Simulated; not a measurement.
Numerical settings for the berkelium ion Bk3+, [Rn] 5f8. Calculated with a radial shooting solver on a logarithmic mesh with Libxc functionals: Dirac Kohn-Sham, PBE, spin-unpolarised, spherical densities, finite nucleus; open shells are shared between the two j in proportion to 2j + 1; Fermi nuclear charge, rms radius 5.82 fm (estimated from 0.836 A^(1/3) + 0.57 fm). The defaults (mesh step 0.008 in ln r, mesh end at 40 bohr or more with all orbitals vanishing there, Anderson mixing 0.5 over 9 steps, residual threshold near 1e-9 with the energy settled to 1e-9 hartree or 1e-11 of itself, here a cap of 71 iterations) give E = -32197.501 hartree and 5f7/2 at -30.851 eV in 15 iterations. Run on one thread of a shared host, so times are rough (Arm Neoverse V1): 0.21 s of CPU time, 0.21 s wall, 15 iterations on 2259 mesh points. Changes against that run (0 stands for a change within the tolerance of the run):

setting,iterations,converged,E (mhartree),e(5f7/2) (meV),CPU (s)
mesh step in ln r 0.03,15,yes,+0.0306,-0.0046,0.07
mesh step in ln r 0.05,15,yes,+0.491,-0.0985,0.05
mesh step in ln r 0.12,4,no,diverged,-,0.01
mesh end (bohr) 5,15,yes,+2.77,+90.9,0.19
mesh end (bohr) 2,13,level above zero,+1.08e+04,+4.2e+04,0.13
residual threshold 0.01,9,yes,+0.00427,-34.1,0.15
residual threshold 0.001,9,yes,+0.00427,-34.1,0.15
mixing 1,12,yes,0,0,0.18
"linear mixing, mixing 0.8",71,no,+585,-9.87e+03,1.2
"linear mixing, mixing 0.5",30,yes,0,0,0.32
mixing history 20,22,yes,0,0,0.26
iteration cap 3,3,no,+222,+1.58e+03,0.06

Settled on a wrong energy, with an occupied level pushed above zero by the early mesh end: mesh end (bohr) 2 (+10.8 hartree). Apart from these: settings that end as converged yet miss the energy by more than 1 mhartree: mesh end (bohr) 5 (+0.00277 hartree). A mesh that ends early acts as a hard wall.
